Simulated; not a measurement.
Species: Rh X. Configuration: [Ar] 3d10 4s2 4p5.5 5s0.5 (fractional occupations, a model configuration). All-electron calculation, Dirac Kohn-Sham, PBE, spin-unpolarised, spherical densities, point nucleus; open shells fill j = l - 1/2 first. Program: a radial shooting solver on a logarithmic mesh with Libxc functionals.

Unscreened Slater integrals over Kohn-Sham orbitals (hartree). Large and small components are both included. Empty in this configuration: 4d3/2.

\begin{tabular}{lr}
integral & value \\ \hline
F0(5s1/2,5s1/2) & 0.49125 \\
F0(5s1/2,4p3/2) & 0.59203 \\
G1(5s1/2,4p3/2) & 0.058017 \\
F0(5s1/2,4p1/2) & 0.59440 \\
G1(5s1/2,4p1/2) & 0.057086 \\
F0(5s1/2,4s1/2) & 0.59927 \\
G0(5s1/2,4s1/2) & 0.040704 \\
F0(5s1/2,4d3/2) & 0.57970 \\
G2(5s1/2,4d3/2) & 0.083335 \\
F0(4p3/2,4p3/2) & 0.91427 \\
F2(4p3/2,4p3/2) & 0.48527 \\
F0(4p3/2,4p1/2) & 0.92378 \\
G2(4p3/2,4p1/2) & 0.48906 \\
F0(4p3/2,4s1/2) & 0.94368 \\
G1(4p3/2,4s1/2) & 0.64448 \\
F0(4p3/2,4d3/2) & 0.86506 \\
F2(4p3/2,4d3/2) & 0.44875 \\
G1(4p3/2,4d3/2) & 0.56966 \\
G3(4p3/2,4d3/2) & 0.35746 \\
F0(4p1/2,4p1/2) & 0.93372 \\
F0(4p1/2,4s1/2) & 0.95443 \\
G1(4p1/2,4s1/2) & 0.65502 \\
F0(4p1/2,4d3/2) & 0.87291 \\
G1(4p1/2,4d3/2) & 0.57099 \\
F0(4s1/2,4s1/2) & 0.97698 \\
F0(4s1/2,4d3/2) & 0.88941 \\
G2(4s1/2,4d3/2) & 0.43727 \\
F0(4d3/2,4d3/2) & 0.82412 \\
F2(4d3/2,4d3/2) & 0.42681 \\
\end{tabular}

The run behind this needed 0.1 s (wall time) on one thread (processor not recorded).
